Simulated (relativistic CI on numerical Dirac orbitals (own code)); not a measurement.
What each ingredient does to the levels of Fm19+

Base calculation: Dirac-Coulomb-Breit CI, separate exchange-only KLI orbitals for each configuration, model QED (radiative potential, 1s self-energy scaled to tabulated hydrogen-like ionisation energies), unscaled Slater integrals.

Configuration list (outside the closed core [Xe] 4f14): 5d¹⁰5f6s², 5d¹⁰5f²6s, 5d¹⁰6s²6p, 5d¹⁰5f6s6p, 5d¹⁰6s6p², 5d¹⁰5f6s6d, 5d¹⁰6s²5g, 5d⁹5f²6s², 5d¹⁰6s²6d, 5d¹⁰5f6s6f, 5d¹⁰5f²6d, 5d¹⁰5f³, 5d⁹5f⁴, 5d¹⁰6s6p6d, 5d¹⁰6p²6d, 5d¹⁰6p6d². Double excitations out of closed p, d and f shells are left out; levels of such configurations are missing from the list, as are those of other unlisted configurations, and high levels can miss mixing partners.

Variants: (1) valence Slater integrals scaled by 0.9; (2) QED terms removed. Shifts of the energy above 5d¹⁰5f6s² ²F°5/2, in cm⁻¹, for the lowest level and the first level of each name with at least 55 % of one term (blank where a level changes its place among those of its configuration and J or its character, or is not in the variant):

| Level | Base | Δ(1) | Δ(2) |
| --- | --- | --- | --- |
| 5d¹⁰5f6s² ²F°5/2 | 0 | 0 | 0 |
| 5d¹⁰5f6s² ²F°7/2 | 25290 | -2 | -95 |
| 5d¹⁰6s²6p ²P°1/2 | 81796 | +464 | -895 |
| 5d¹⁰5f²6s ⁴H7/2 | 143870 | +1746 | +3286 |
| 5d¹⁰5f²6s ⁴H9/2 | 150732 | +1308 | +3276 |
| 5d¹⁰5f²6s ⁴F3/2 | 155322 | +926 | +3270 |
| 5d¹⁰5f²6s ⁴F5/2 | 160641 | +614 | +3260 |
| 5d¹⁰5f²6s ⁴H11/2 | 168931 | +1761 | +3191 |
| 5d¹⁰5f²6s ⁴F7/2 | 173750 | +1228 | +3189 |
| 5d¹⁰5f²6s ²H9/2 | 181983 | +280 | +3198 |
| 5d¹⁰5f²6s ⁴H13/2 | 184126 | +1455 | +3142 |
| 5d¹⁰5f²6s ²G7/2 | 184315 | +303 | +3183 |
| 5d¹⁰5f²6s ⁴P1/2 | 190592 | -2045 | +3247 |
| 5d¹⁰5f²6s ⁴P3/2 | 198336 | -1296 | +3196 |
| 5d¹⁰5f²6s ²H11/2 | 199380 | -947 | +3177 |
| 5d¹⁰5f²6s ²I13/2 | 212627 | -1587 | +3156 |
| 5d¹⁰5f²6s ²F7/2 | 213907 | -539 | +3109 |
| 5d¹⁰5f²6s ²I11/2 | 216533 | -1222 | +3128 |
| 5d¹⁰5f²6s ²P1/2 | 218889 | -3558 | +3209 |
| 5d¹⁰5f²6s ²P3/2 | 235330 | -2780 | +3083 |
| 5d¹⁰5f²6s ²S1/2 | 266510 | -5647 | +3078 |
| 5d¹⁰5f³ ⁴I°9/2 | 313595 | +2787 | +6552 |

At this charge transitions that keep the count of f electrons are usually good to a few per cent. Terms inside the open d or f shell come out 10 to 20 % too wide with unscaled integrals. Levels that differ in their count of f electrons can be misplaced by several ten thousand cm⁻¹, since the correlation energy of f electrons is missing or only estimated; rates across such gaps can be off by orders of magnitude.

Ionisation energy from one configuration of each of the two ions, the ground ones as tabulated or assumed: base 389.2 eV. The NIST ASD value (theoretical) is 402 ± 20 eV.

LS names give the leading component of a level, which can be under half, so a name can repeat, a term be missing and a line seem to break the LS rules.

Cost: 3 timed runs behind this took 2.3 to 2.6 s of wall time each, on one thread of Intel Xeon Platinum 8375C (Ice Lake). The hosts were shared with other jobs, which can slow a run.
